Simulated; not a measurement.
Species: Sn I. Configuration: [Kr] 4d10 5s1 5p3 (not the ground configuration).

Method: scalar-relativistic Kohn-Sham, SCAN, spin-polarised, spherical densities, finite nucleus; open shells are filled with parallel spins first (spin-orbit coupling, left out, can overturn this in heavy ions); meta-GGA in the generalised Kohn-Sham scheme; Fermi nuclear charge, rms radius 4.6519 fm; computed with a radial shooting solver on a logarithmic mesh with Libxc functionals.

Energy parts (hartree):
part                        energy
total                  -6178.16559
kinetic                 6450.45350
electron-nucleus      -14937.43280
Hartree                 2474.68939
exchange-correlation    -165.87569

Orbitals (lengths in bohr, moments of r in powers of bohr; <r^-3> diverges for s and p1/2; r(max) is where P^2 peaks):
\begin{tabular}{lrrrrrr}
orbital & occ. & eigenvalue (hartree) & <r^-3> & <r^2> & r(max) & <r^4> \\ \hline
1s up & 1 & -1068.210 & - & 0.001143 & 0.01878 & 3.412e-06 \\
1s down & 1 & -1068.206 & - & 0.001143 & 0.01878 & 3.412e-06 \\
2s up & 1 & -161.8945 & - & 0.01855 & 0.1060 & 0.0005922 \\
2s down & 1 & -161.8934 & - & 0.01855 & 0.1060 & 0.0005922 \\
2p up & 3 & -145.2014 & 4697 & 0.01467 & 0.08498 & 0.0004270 \\
2p down & 3 & -145.1988 & 4697 & 0.01467 & 0.08498 & 0.0004270 \\
3s up & 1 & -31.51702 & - & 0.1310 & 0.3070 & 0.02623 \\
3s down & 1 & -31.51452 & - & 0.1310 & 0.3070 & 0.02622 \\
3p up & 3 & -26.01405 & 872.6 & 0.1320 & 0.3007 & 0.02788 \\
3p down & 3 & -26.01066 & 872.5 & 0.1320 & 0.3007 & 0.02786 \\
3d up & 5 & -17.57670 & 119.5 & 0.1175 & 0.2515 & 0.02555 \\
3d down & 5 & -17.57302 & 119.5 & 0.1175 & 0.2515 & 0.02553 \\
4s up & 1 & -5.09536 & - & 0.7602 & 0.7469 & 0.8612 \\
4s down & 1 & -5.08898 & - & 0.7610 & 0.7477 & 0.8592 \\
4p up & 3 & -3.42569 & 154.6 & 0.8993 & 0.7891 & 1.261 \\
4p down & 3 & -3.42016 & 154.2 & 0.8954 & 0.7899 & 1.237 \\
4d up & 5 & -1.01214 & 14.42 & 1.460 & 0.8861 & 4.049 \\
4d down & 5 & -0.99159 & 14.78 & 1.388 & 0.8852 & 3.499 \\
5s up & 1 & -0.47231 & - & 6.420 & 2.022 & 64.97 \\
5p up & 3 & -0.19538 & 10.59 & 10.46 & 2.464 & 183.4 \\
\end{tabular}

The highest occupied level is 5p up at -5.317 eV. The electron density at the nucleus is 1.964e+05 e/bohr^3 (large components only). Spin moment in Bohr magnetons: 4. The density falls to 0.001 e/bohr^3 at r = 4.76 bohr.

Empty levels of this run are not shown, since the potential may be unsettled where no density lies.

Time and hardware: the calculation behind this took 0.3 s of wall time on one thread (processor not recorded).
